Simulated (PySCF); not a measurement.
Compound: C3H9BO.
Numbering: `[BH2:1][CH2:2][CH2:3][O:4][CH3:5]` (hydrogens: H6, H7 on B1; H8, H9 on C2; H10, H11 on C3; H12, H13, H14 on C5)

Torsions of this conformer, `[BH2:1][CH2:2][CH2:3][O:4][CH3:5]`: B1–C2–C3–O4 179°, C2–C3–O4–C5 180°.

The closed-shell ground state was solved at several levels (PySCF, density fitting, gas phase, non-relativistic). The structure is a single PBE0-D3(BJ)/def2-SVP conformer in the gas phase; no vibrational or solvent corrections.

```tsv
level	basis functions	total energy (Eh)	HOMO (eV)	LUMO (eV)	gap (eV)	dipole (D)
HF/pcJ-1	225	-218.3500	-11.38	2.23	13.61	1.12
CAM-B3LYP/pcJ-1	225	-219.6606	-8.80	-0.26	8.54	0.96
B3LYP/6-31G*	88	-219.7687	-6.86	-1.20	5.66	0.82
B3LYP/pcJ-0	92	-219.3991	-6.90	-1.59	5.31	1.10
B97-2/pcJ-1	225	-219.6986	-7.10	-1.34	5.76	0.93
B3LYP/cc-pVTZ	276	-219.8590	-7.17	-1.60	5.57	0.83
BHandHLYP/pcJ-1	225	-219.6425	-8.91	-0.31	8.60	1.01
PBE/pcJ-1	225	-219.4763	-5.79	-2.40	3.39	0.89
LDA/pcJ-1	225	-217.8086	-5.90	-2.69	3.21	0.94
B3LYP/def2-TZVP	209	-219.8634	-7.21	-1.62	5.59	0.84
```

(1) Estimate the row for KT2/pcJ-1, a basis of 225 functions; the other rows only guide the guess.

(2) Over all these levels, which gives the widest orbital gap and which the narrowest?

(3) How much does the basis alone move the frontier levels among the 4 B3LYP rows?

(4) In the pcJ-1 basis, how does the gap go with the fixed share of exact exchange?

(5) How far do the dipole and the HOMO energy spread over the levels?

Answers

(1) Total energy -223.4570 Eh, HOMO -5.97 eV, LUMO -2.41 eV, gap 3.56 eV, dipole 0.85 D.

(2) HF/pcJ-1 (Hartree–Fock, all exact exchange) has the widest, 13.61 eV, and LDA/pcJ-1 (LDA) the narrowest, 3.21 eV. The two share the basis. From the narrowest to the widest the HOMO moves by -5.48 eV and the LUMO by +4.92 eV.

(3) The HOMO by 0.35 eV and the LUMO by 0.42 eV. By rising basis size (HOMO, LUMO in eV): 6-31G* -6.86, -1.20; pcJ-0 -6.90, -1.59; def2-TZVP -7.21, -1.62; cc-pVTZ -7.17, -1.60.

(4) LDA (0 %) 3.21 eV; PBE (0 %) 3.39 eV; KT2 (0 %) 3.56 eV; B97-2 (21 %) 5.76 eV; BHandHLYP (50 %) 8.60 eV; HF (100 %) 13.61 eV. Each rise in the share widens the gap here.

(5) The dipole runs from 0.82 to 1.12 D (mean 0.94 D) and the HOMO from -11.38 to -5.79 eV.

Run times: 11 timed runs behind this (inputs of 14 atoms) took 5.4 to 33 s of wall time each (median 20 s), on one thread of Arm Neoverse V2. Of these: B3LYP/6-31G* indirect spin-spin coupling, 5.4 s; LDA/pcJ-1 indirect spin-spin coupling, 15 s; PBE/pcJ-1 indirect spin-spin coupling, 19 s; B3LYP/def2-TZVP indirect spin-spin coupling, 21 s; BHandHLYP/pcJ-1 indirect spin-spin coupling, 26 s; CAM-B3LYP/pcJ-1 indirect spin-spin coupling, 33 s. Each time covers all that its run computed. The hosts were shared with other jobs.
